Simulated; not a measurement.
Harmonic frequencies (cm⁻¹) at PBE0-D4/def2-TZVP from the program: 68, 72, 84, 98, 119, 302, 304, 350, 463, 490, 495, 536, 831, 869, 925, 929, 935, 939, 2208, 2211, 2232, 2233, 2240, 2245.

Question: Which molecule is it?
A. `[SiH3][Sb]([SiH3])[Cl]`
B. `C[CH](C)[SbH2]`
C. `C[O][Sb]([F])[F]`
D. `[CH3][SbH][SiH3]`

Answer: A.

Wall-clock times of runs on species here: PBE0-D4/def2-TZVP vibrational analysis (4 runs), 49 s to 3.7 min each. They ran on 4 threads of various AMD EPYC and Arm Neoverse processors (where recorded). Some shared hosts; development build.
